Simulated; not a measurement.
Spin states of [BeCl]+ ([Be+][Cl]). Each multiplicity (1, 3) was relaxed separately, from its own frozen-core CCSD(T)/6-31G geometry; that of the singlet:

```xyz
2

Be    -0.4931    -0.5442    -0.5066
Cl     0.4931     0.5442     0.5066
```

Charge 1. Energies are electronic, without zero-point terms. Only these multiplicities were tried. The multiplicity alone is fixed; the spatial state is the one that the search reached.

Task: What spin state does frozen-core full CI/6-31G (restricted for the singlet, unrestricted otherwise) prefer here?

Result: Singlet < triplet. The singlet lies lowest; the triplet follows 61.4 kcal/mol above it.

```
state    ΔE (kcal/mol)  <S²> of the reference  point group     bonding  Hessian
-------  -------------  ---------------------  -----------  ----------  -------
singlet            0.0                   0.00          C∞v  same bonds  minimum
triplet           61.4                   2.00          C∞v  same bonds  minimum
```

- singlet: Bond lengths (Å): Be1–Cl2 1.785.
- triplet: Bond lengths (Å): Be1–Cl2 2.261.

Full CI is exact only within this basis and frozen core, and gives the lowest state of the symmetry of its starting determinant. Frozen core orbitals: 5, fewer than the noble-gas cores hold.
